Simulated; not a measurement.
Polarisabilities and homonuclear dispersion coefficients (atomic units). Code: a radial shooting solver on a logarithmic mesh with Libxc functionals. Model: scalar-relativistic Kohn-Sham, LDA (Slater exchange, Perdew-Wang correlation), spin-polarised, spherical densities, finite nucleus; open shells are filled with parallel spins first (spin-orbit coupling, left out, can overturn this in heavy ions); Fermi nuclear charge, rms radius of each element as measured or else 0.836 A^(1/3) + 0.57 fm. Response by self-consistent Sternheimer equations with the Hartree and adiabatic LDA kernel, the relativistic mass of each level held fixed and spin-orbit coupling left out. For heavy and open-shell atoms this level of theory can miss by tens of per cent. "Uncoupled" leaves out the induced potential. Quadrupole and octupole values are given only where no p, d or f shell is open.

species	configuration	alpha1 (bohr^3)	alpha1, uncoupled	C6	recommended alpha1
Ar3+	[Ne] 3s2 3p3	3.564	5.879	9.649	-
Rn+	[Hg] 6p5	22.45	37.28	229.6	-
Sn	[Kr] 4d10 5s2 5p2	59.42	87.61	642.0	53 +/- 6

Recommended values: Schwerdtfeger and Nagle, table of static dipole polarisabilities (2023 update), measured or computed.

Cost: 3 timed runs behind this took 1.1 to 2.6 s of wall time each, on one thread (processor not recorded).
